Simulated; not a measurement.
Reactions of `F[SiH2]O[SiH2]Cl`.

Computed with an electronic-structure code on PBE0-D4/def2-TZVP structures; ΔE is electronic, products minus reactants. CBS: MP2 limit from def2 TZ/QZ plus the TZ coupled-cluster correction, frozen cores. Double bonds are as drawn, so ΔE can hold a change between cis and trans. DFT in def2-TZVPP. B3LYP here is the variant with VWN-RPA as its local correlation; programs differ in this. For Ge, Se outer-core shells are correlated without core-valence functions, which leaves a few kJ/mol of doubt a bond. Scalar relativity is left out up to krypton. Each species was taken in one conformer, which may not be the lowest.

```
                                                                                reaction  CCSD(T)/CBS(def2) (kcal/mol)
     `F[SiH2]O[SiH2]Cl` + `O[SiH2]N[SiH](O)O` → `O[SiH](O)N[SiH2]Cl` + `O[SiH2]O[SiH2]F`                             ?
                   `F[SiH2]O[SiH2]Cl` + `CC(O)[SeH]` → `C[SiH2]O[SiH2]Cl` + `OC(F)[SeH]`                          38.7
             `F[SiH2]O[SiH2]Cl` + `[CH3][Zn][CH2]O` → `[CH3][Zn][SiH2]Cl` + `OCO[SiH2]F`                             ?
   `F[SiH2]O[SiH2]Cl` + `O[SiH2]/C=C/[SiH3]` → `F[SiH2]O[SiH2][SiH3]` + `O[SiH2]/C=C/Cl`                          39.2
               `F[SiH2]O[SiH2]Cl` + `CN[CH2][GeH3]` → `CNC[SiH2]Cl` + `F[SiH2][O][GeH3]`                             ?
                   `F[SiH2]O[SiH2]Cl` + `SS[SiH2]Cl` → `F[SiH2]SS` + `Cl[SiH2]O[SiH2]Cl`                           2.2
                      `F[SiH2]O[SiH2]Cl` + `C[SiH2]F` → `C[SiH](F)[SiH2]Cl` + `O[SiH2]F`                          30.8
`F[SiH2]O[SiH2]Cl` + `[SiH3][BH][GeH2][Cl]` → `F[SiH2]B[SiH3]` + `Cl[SiH2][O][GeH2][Cl]`                          22.8
                   `F[SiH2]O[SiH2]Cl` + `F[SiH](F)S` → `F[SiH](F)S[SiH2]Cl` + `O[SiH2]F`                          12.7
                 `F[SiH2]O[SiH2]Cl` + `CO[SiH](O)F` → `CO[SiH](F)O[SiH2]Cl` + `O[SiH2]F`                           0.0
```

Question: Fill in the missing values. (An estimate is asked.)

Answer: the program gave: `F[SiH2]O[SiH2]Cl` + `O[SiH2]N[SiH](O)O` → `O[SiH](O)N[SiH2]Cl` + `O[SiH2]O[SiH2]F`: -0.3 kcal/mol; `F[SiH2]O[SiH2]Cl` + `[CH3][Zn][CH2]O` → `[CH3][Zn][SiH2]Cl` + `OCO[SiH2]F`: +25.5 kcal/mol; `F[SiH2]O[SiH2]Cl` + `CN[CH2][GeH3]` → `CNC[SiH2]Cl` + `F[SiH2][O][GeH3]`: +17.4 kcal/mol.

Largest T1 diagnostic: 0.013, for `[CH3][Zn][CH2]O`.

Wall-clock times of runs on species here (6 to 13 atoms): PBE0-D4/def2-TZVPP single point (29 runs), 1.4 to 13 s each on 2 to 4 threads, plus one NVIDIA H100 GPU for 3 of the runs; PBE0-D4/def2-TZVP relaxation (29 runs), 10 s to 8.1 min each on 2 to 4 threads, plus one NVIDIA H100 GPU for 3 of the runs; CCSD(T)/def2-TZVPP single point (27 runs), 1.9 s to 6.5 min each on 2 to 4 threads, plus one NVIDIA H100 GPU for 4 of the runs; PBE0-D4/def2-TZVP vibrational analysis (19 runs), 38 s to 6.1 min each on 2 to 4 threads, plus one NVIDIA H100 GPU for one of the runs. They ran on various AMD EPYC, Arm Neoverse and Intel Xeon processors (where recorded). Some hosts and some GPUs were shared, and the program was a development build.
